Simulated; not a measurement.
Reactions of `NBO`.

Program: an electronic-structure code. Geometries: PBE0-D4/def2-TZVP. ΔE: electronic, gas phase. CBS: MP2 limit from def2 TZ/QZ plus the TZ coupled-cluster correction, frozen cores. Small cases extrapolate CCSD(T) itself. DFT in def2-TZVPP. B3LYP here is the variant with VWN-RPA as its local correlation; programs differ in this. Open shells (•) are unrestricted, without spin–orbit coupling. Spin–orbit coupling would lower the free atoms: a little for F. Elements past krypton have def2 core potentials. For Te outer-core shells are correlated without core-valence functions, so the limit isn't a true one: a few kJ/mol of doubt a bond, and 10 to 20 or more in all where bonds break to atoms. One conformer a species, not always the lowest.

```
                         reaction  CCSD(T)/CBS(def2) (kcal/mol)
    `NBO` + `OCO` → `OBOCO` + NH₃                             ?
        `NBO` + H₂S → `NBS` + H₂O                          11.2
       `NBO` + HCl → `OBCl` + NH₃                           4.1
        `NBO` + H–F → `NBF` + H₂O                          -4.5
       `NBO` + H• → `N[B]O`• + H₂                           2.6
`NBO` + `[CH3]`• → `N[B]O`• + CH₄                          -0.2
      `NBO` + F• → `N[B]O`• + H–F                             ?
    `NBO` + `CBN` → `CBNBN` + H₂O                             ?
   `NBO` + H₂Te → `OB[TeH]` + NH₃                          15.1
```

Task: Fill in the missing values. (An estimate is asked.)

Result: The calculation gave: `NBO` + `OCO` → `OBOCO` + NH₃: -3.3 kcal/mol; `NBO` + F• → `N[B]O`• + H–F: -29.7 kcal/mol; `NBO` + `CBN` → `CBNBN` + H₂O: +8.7 kcal/mol.

Largest T1 diagnostic: 0.014, for `N[B]O`•.

Extrapolated directly: `NBO` + HCl → `OBCl` + NH₃; `NBO` + H–F → `NBF` + H₂O.

Wall times of runs on species here (2 to 13 atoms): PBE0-D4/def2-TZVPP single point (19 runs), 0.05 to 6.5 s each; PBE0-D4/def2-TZVP relaxation (19 runs), 0.15 to 80 s each; CCSD(T)/def2-TZVPP single point (19 runs), 0.1 s to 2.5 min each; PBE0-D4/def2-TZVP vibrational analysis (17 runs), 0.15 s to 1.7 min each. They ran on 2 to 4 threads of various AMD EPYC, Arm Neoverse and Intel Xeon processors (where recorded). Some hosts were shared, so the times are rough. The program was a development build.
